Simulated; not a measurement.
`C=C[SiH2]I` + NH₃ → `C=C[SiH2]N` + HI at 500 K and 1 bar (ligand exchange at the Si–I bond).

Isolated molecules relaxed with PBE0-D4/def2-TZVP; ΔE leaves out vibrations. CBS: MP2 limit from def2 TZ/QZ plus the TZ coupled-cluster correction, frozen cores. This one scheme is used for every species. Elements past krypton have def2 core potentials. For I outer-core shells are correlated without core-valence functions, which leaves a few kJ/mol of doubt a bond. One conformer a species, not always the lowest.

```csv
species,CCSD(T)/CBS energy (Eh),H − E (kJ/mol),S (J/(mol·K))
`C=C[SiH2]I`,-665.64962,198.4,394.7
NH₃,-56.50880,108.2,211.8
`C=C[SiH2]N`,-424.10479,268.2,387.6
HI,-298.03592,28.6,221.6
```

H − E and S are ideal-gas, rigid-rotor, harmonic terms from PBE0-D4/def2-TZVP, for one conformer and one mirror image of each species. 1 Eh = 2625.50 kJ/mol, R = 8.31446 J/(mol·K).

**Question.** By hand: ΔE, ΔH, ΔS and ΔG.

**Answer.** ΔE = (-424.10479) + (-298.03592) − (-665.64962) − (-56.50880) = 0.01771 Eh = 46.5 kJ/mol. Δ(H − E) = 268.2 + 28.6 − 198.4 − 108.2 = -9.8, so ΔH = 36.7 kJ/mol. ΔS = 387.6 + 221.6 − 394.7 − 211.8 = 2.7 J/(mol·K). ΔG = 36.7 − 500 × (2.7)/1000 = 35.4 kJ/mol.

**Question.** By hand: the equilibrium constant, and the temperature at which ΔG would vanish if ΔH and ΔS stayed fixed.

**Answer.** log₁₀ K = −ΔG/(RT ln 10) = -3.7. ΔG = 0 at ΔH/ΔS = 13593 K, far beyond where these terms or the molecules hold.

The number of gas molecules stays the same, so ΔS is small and ΔH decides. A doubt of 5 kJ/mol in ΔE shifts log₁₀ K by 0.5 here. Other conformers and mirror images would add mixing entropy, several J/(mol·K) or more a flexible species. These are equilibria of isolated gas molecules and say nothing of rates. Largest T1 diagnostic: 0.011 (customary marks: 0.02 for closed shells, 0.045 for open ones).

Wall-clock times of runs on species here (2 to 11 atoms): PBE0-D4/def2-TZVP relaxation (4 runs), 2 to 64 s each; PBE0-D4/def2-TZVP vibrational analysis (4 runs), 3.6 s to 5.3 min each. They ran on 2 to 4 threads of AMD EPYC 7R13 or Arm Neoverse V1 (where recorded). Some hosts were shared, so the times are rough. The program was a development build.
